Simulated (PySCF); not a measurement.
Results of a calculation; reference values are marked as such.
# CH9GeOSi2

CH9GeOSi2 is a small molecule (built as: Ge site whose three back bonds go to SiH3, SiH3, OCH3), neutral, doublet. The structure, one conformer, was relaxed in the gas phase by PBE0-D3(BJ)/def2-SVP. No frequency run checks that it is a minimum.

SMILES: C[O][Ge]([SiH3])[SiH3]

```xyz
14

Ge    0.597    0.426    0.462
Si    2.099   -1.377    0.928
Si    0.225    0.923   -1.864
O    -0.946   -0.134    1.197
C    -2.177    0.445    0.883
H     3.436   -1.012    0.366
H     1.643   -2.663    0.314
H     2.220   -1.550    2.406
H    -0.500   -0.173   -2.583
H     1.569    1.116   -2.491
H    -0.558    2.188   -2.010
H    -2.341    0.540   -0.209
H    -2.980   -0.195    1.285
H    -2.294    1.451    1.329
```
Atoms count from 1 in this order.

EPR values by unrestricted B3LYP, IGLO-III on C O Si, def2-TZVP-core on Ge, pcH-1 on H (-core: s and p functions uncontracted, three tight s functions added).

(1) Predict g and the largest hyperfine couplings. Where does the spin sit?

(2) How do the isotropic couplings move with BHandHLYP?

Results:

(1) g = 1.9979, 2.0019, 2.0286. The spin sits on Ge1 (73 %, bonded to 1 O + 2 Si) by Mulliken populations.
```tsv
atom	isotope	isotropic (MHz)	dipolar, principal values (MHz)
Ge1	73Ge	-157.2	-54.9, 27.3, 27.6
Si3	29Si	-67.6	-18.3, 7.8, 10.6
Si2	29Si	-60.8	-16.8, 7.1, 9.7
H9	1H	61.7	-2.5, 0.0, 2.5
H7	1H	59.3	-2.5, -0.1, 2.6
O4	17O	-15.3	-41.5, 20.3, 21.3
```

(2) Ge1 -157.2 to -176.9 MHz, Si3 -67.6 to -67.5 MHz, Si2 -60.8 to -59.8 MHz, H9 61.7 to 60.8 MHz.

Hyperfine couplings lack scalar relativity, which matters from Cu on.

Time and hardware: of two timed runs behind this (inputs of 14 atoms), the shorter took 4.2 min of wall time and the longer 4.4 min, on one thread of Arm Neoverse V1. The hosts were shared with other jobs.
